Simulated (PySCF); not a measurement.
# Quadrupole couplings in SMILES C[O][Mo](=[O])(=[O])[O]C, C₂H₆MoO₄

Cartesian coordinates in Å; atom numbers follow the order of the lines, from 1:
```xyz
13

Mo    0.4910   -0.0105    0.4052
O     0.5497    0.0549    2.0821
O     2.0804   -0.0831   -0.1278
O    -0.3364    1.5023   -0.2629
C    -0.2623    2.8976   -0.2138
H    -0.3312    3.2595    0.8257
H    -1.1014    3.3183   -0.7897
H     0.6826    3.2548   -0.6566
O    -0.4329   -1.5090   -0.1541
C    -0.3398   -2.9002   -0.2489
H     0.6052   -3.2009   -0.7320
H    -1.1802   -3.2724   -0.8554
H    -0.3942   -3.3634    0.7503
```

Method: field gradients with picture change at PBE0/pcSseg-1 (x2c-TZVPall-2c with s functions decontracted on Mo), spin–orbit X2C-1e with SNSO screening, gas phase, finite nuclei, PBE0-D3(BJ)/def2-SVP geometry; PySCF 2.14 with density-fitted X2C routines.

Quadrupole moments (barn): 95Mo -0.022, 17O -0.02558. Density functionals give field gradients at transition metals only roughly, most of all for d10 centres.

Q: Give Vzz, the asymmetry η and eQq/h.

A: 
```
nucleus  atoms  Vzz (au)     η  eQq/h (MHz)
   95Mo    Mo1     0.938  0.52        -4.85
    17O  O2/O3     0.418  0.83        -2.51
    17O  O4/O9     1.541  0.37        -9.26
```

Q: What do the heavy atoms' gradients become without picture change?

A: 
```tsv
atoms	with picture change	without
Mo1	0.938	0.981
```

Vzz in au. Without picture change the untransformed operator acts on decoupled orbitals, whose amplitude near the nucleus is too large.

Run time: the PySCF run behind this (13 atoms in its input) needed 4.7 min of wall time on one thread of Arm Neoverse V1, with a peak memory of 1.5 GiB. The host was shared with other jobs.
